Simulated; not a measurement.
Stepwise reaction of `O[SiH](O)C[SiH](O)F` with hydrogen, as a gas-phase model of exchange steps in deposition or etching. ΔE in kJ/mol.

Program: an electronic-structure code. Geometries: PBE0-D4/def2-TZVP. ΔE: electronic, gas phase. CCSD(T)/CBS adds triple-zeta CCSD(T) − MP2 to the extrapolated MP2 energy (def2 sets, frozen cores). This one scheme is used for every species. DFT in def2-TZVPP. B3LYP here is the variant with VWN-RPA as its local correlation; programs differ in this. Each species was taken in one conformer, which may not be the lowest.

```csv
step,reaction,PBE-D4,B3LYP-D4,ωB97M-V,CCSD(T)/CBS
2,`O[SiH2]C[SiH](O)F` + H₂ → `O[SiH](F)C[SiH3]` + H₂O,85.0,91.9,92.0,88.1
3,`O[SiH](F)C[SiH3]` + H₂ → `F[SiH2]C[SiH3]` + H₂O,90.6,96.0,97.4,93.9
```

Q: Give the row of step 1, `O[SiH](O)C[SiH](O)F` + H₂ → `O[SiH2]C[SiH](O)F` + H₂O. (An estimate is asked.)

A: Computed: 
| step | reaction | PBE-D4 | B3LYP-D4 | ωB97M-V | CCSD(T)/CBS |
| --- | --- | --- | --- | --- | --- |
| 1 | `O[SiH](O)C[SiH](O)F` + H₂ → `O[SiH2]C[SiH](O)F` + H₂O | 100.9 | 105.8 | 108.2 | 102.8 |

Q: By hand: ΔE of the 3 steps together at CCSD(T)/CBS.

A: (102.8) + (88.1) + (93.9) = 284.8 kJ/mol, or 94.9 kJ/mol a step.

In ΔE step 2 is the lowest and step 1 the highest. All are uphill at CCSD(T)/CBS. PBE-D4 differs from CCSD(T)/CBS by -3.3 to -1.9 kJ/mol a step. Isolated molecules leave out the surface, adducts and barriers. Largest T1 diagnostic: 0.012.

Wall times of runs on species here (2 to 14 atoms): B97M-V/def2-TZVPP single point (2 runs), 0.15 to 0.55 s each on 2 threads; PBE0-D4/def2-TZVP relaxation (6 runs), 0.15 to 72 s each on 2 to 4 threads, plus one NVIDIA H100 GPU for 2 of the runs. They ran on various AMD EPYC and Arm Neoverse processors (where recorded). Some hosts and some GPUs were shared, so the times are rough. The program was a development build.
